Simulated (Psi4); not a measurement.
Psi4 was given this input:
```
memory 2 GB

molecule mol {
0 1
S     0.008638   -0.007341    1.192886
C     0.002988    1.225833   -0.005095
C    -0.003171   -1.225678   -0.020136
C    -0.007387    0.715073   -1.261196
C    -0.010941   -0.699498   -1.269875
H     0.007731    2.253480    0.299008
H    -0.003601   -2.256990    0.271334
H    -0.012358    1.318248   -2.151350
H    -0.018915   -1.291672   -2.167363
}

set {
  basis sto-3g
  reference rhf
}

energy('ccsd')
print_variables()
```

What does this run give for the nuclear repulsion energy, total energy, coupled-cluster correlation energy (without the perturbative part), number of basis functions?


```json
{
  "nuclear_repulsion_energy": "203.5258 Eh",
  "total_energy": "-545.4111 Eh",
  "coupled-cluster correlation energy (without the perturbative part)": "-0.3213 Eh",
  "number_of_basis_functions": "33"
}
```
